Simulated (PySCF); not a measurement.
C4H9O3 (doublet state).
Cartesian coordinates in Å at the PBE0-D3(BJ)/def2-SVP level; atoms count from 1:
```
atom  x, y, z in Å
C1     2.218    0.938   -0.331
O2     0.859    0.631   -0.432
C3     0.567   -0.742   -0.281
C4    -0.935   -0.932   -0.323
C5    -1.641   -0.141    0.732
O6    -2.926   -0.530    0.943
O7    -1.515    1.215    0.675
H8     2.807    0.420   -1.110
H9     2.332    2.022   -0.468
H10    2.630    0.657    0.657
H11    0.967   -1.104    0.687
H12    1.058   -1.320   -1.088
H13   -1.313   -0.649   -1.328
H14   -1.166   -1.998   -0.181
H15   -3.343    0.161    1.472
H16   -0.611    1.388    0.352
```

The hyperfine couplings belong to this conformer and change with its torsions.

Identity: `COCC[C](O)O` [radical].

Computed with PySCF 2.14.0, UKS B3LYP, IGLO-III on C O, pcH-1 on H, non-relativistic, mean-field spin-orbit, GIAO. Isolated species at its PBE0-D3(BJ)/def2-SVP geometry (one conformer only). The SCF solution wasn't tested for stability.

(1) Give the principal g shifts and their parts.

(2) At 9.717 GHz, how far is the centre of the isotropic spectrum from where a free electron (g = 2.002319) resonates?

(3) What are the electron Larmor frequencies g μB B/h along the three axes at 1200 mT?

(4) In a frozen sample, at which fields do the three g values resonate at 9.5, 34, 94 and 263 GHz (hyperfine left aside), and which band first spreads them over more than twice a line width of 1.0 mT?

Results:

(1) 
```csv
Δg (ppm),1,2,3
relativistic mass correction,-216,-216,-216
gauge correction,17,33,31
orbital Zeeman/spin–orbit,-89,1144,1763
total,-288,961,1577
```

So g = 2.00203, 2.00328, 2.00390 and g_iso = 2.00307; the tensor is rhombic: the two nearest values differ by 33 % of g3 − g1. Axes: g1 points within 4° of the C4–H13 bond and g2 points within 14° of the C4–H14 bond.

(2) B = hν/(g μB) with μB/h = 13.99624 MHz/mT gives 346.73 mT for the free electron and 346.60 mT at g_iso, 0.13 mT lower.

(3) 33.6251, 33.6461, 33.6564 GHz for g1, g2 and g3, a range of 31.3 MHz.

(4) 
| band | GHz | B(g3) mT | B(g2) mT | B(g1) mT | spread mT |
| --- | --- | --- | --- | --- | --- |
| X | 9.5 | 338.72 | 338.82 | 339.03 | 0.32 |
| Q | 34.0 | 1212.25 | 1212.62 | 1213.38 | 1.13 |
| W | 94.0 | 3351.51 | 3352.55 | 3354.64 | 3.12 |
| J | 263.0 | 9377.11 | 9379.99 | 9385.84 | 8.74 |

The spread grows in proportion to the frequency. W band is the first where it exceeds 2.0 mT.

The Mulliken spin populations are largest on C5 (+0.86), C4 (-0.11), O7 (+0.08) and H13 (+0.07). C5 is the only atom above +0.15. The positive populations add up to 1.11 and the negative ones to -0.11, together 2S = 1. The angles at C5 add up to 343.1°, so it is pyramidal.

The HOMO–LUMO gaps are 4.82 eV among the α and 7.30 eV among the β orbitals.

Time and hardware: the PySCF run behind this (16 atoms in its input) took 82 s (wall time) on one thread (processor not recorded).
